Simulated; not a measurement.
All-electron atom: Og I in [Rn] 5f14 6d10 7s2 7p6 (a chosen configuration; the ground configuration is not known). All-electron calculation, Dirac Kohn-Sham, exchange-only PBE, spin-unpolarised, spherical densities, finite nucleus; Fermi nuclear charge, rms radius 6.14 fm (estimated from 0.836 A^(1/3) + 0.57 fm). Program: a radial shooting solver on a logarithmic mesh with Libxc functionals.

Radial electron density D(r) = 4 pi r^2 rho(r):

| r (bohr) | D(r) (e/bohr) |
|---|---|
| 0.002112 | 181.9 |
| 0.002478 | 197.5 |
| 0.002908 | 211.3 |
| 0.003413 | 222.1 |
| 0.004005 | 229.2 |
| 0.0047 | 231.6 |
| 0.005515 | 229.1 |
| 0.006472 | 221.9 |
| 0.007595 | 211.4 |
| 0.008913 | 199.8 |
| 0.01046 | 190.3 |
| 0.01227 | 186.2 |
| 0.0144 | 189.9 |
| 0.0169 | 201.7 |
| 0.01984 | 218.4 |
| 0.02328 | 234.1 |
| 0.02732 | 241.5 |
| 0.03206 | 236.4 |
| 0.03762 | 221.4 |
| 0.04415 | 206.4 |
| 0.05181 | 203.6 |
| 0.0608 | 218.1 |
| 0.07135 | 239.9 |
| 0.08372 | 248.6 |
| 0.09825 | 231.6 |
| 0.1153 | 199.0 |
| 0.1353 | 178.1 |
| 0.1588 | 183.4 |
| 0.1863 | 197.3 |
| 0.2187 | 187.9 |
| 0.2566 | 148.4 |
| 0.3011 | 105.8 |
| 0.3534 | 86.21 |
| 0.4147 | 86.31 |
| 0.4866 | 84.86 |
| 0.5711 | 71.91 |
| 0.6702 | 54.03 |
| 0.7865 | 39.60 |
| 0.9229 | 30.07 |
| 1.083 | 23.17 |
| 1.271 | 17.35 |
| 1.492 | 12.46 |
| 1.75 | 8.661 |
| 2.054 | 5.892 |
| 2.41 | 3.930 |
| 2.829 | 2.540 |
| 3.319 | 1.554 |
| 3.895 | 0.8750 |
| 4.571 | 0.4424 |
| 5.364 | 0.1962 |
| 6.295 | 0.07399 |
| 7.387 | 0.02269 |
| 8.669 | 0.005383 |
| 10.17 | 0.0009480 |

D(r) has 5 maxima, at r = 0.00470, 0.0278, 0.0817, 0.194, 0.442 bohr, and minima at 0.0124, 0.0490, 0.141, 0.377 bohr, inside which lie 2.36, 10.38, 30.20, 63.88 electrons.

Cost: the calculation behind this needed 0.28 s on one thread (processor not recorded).
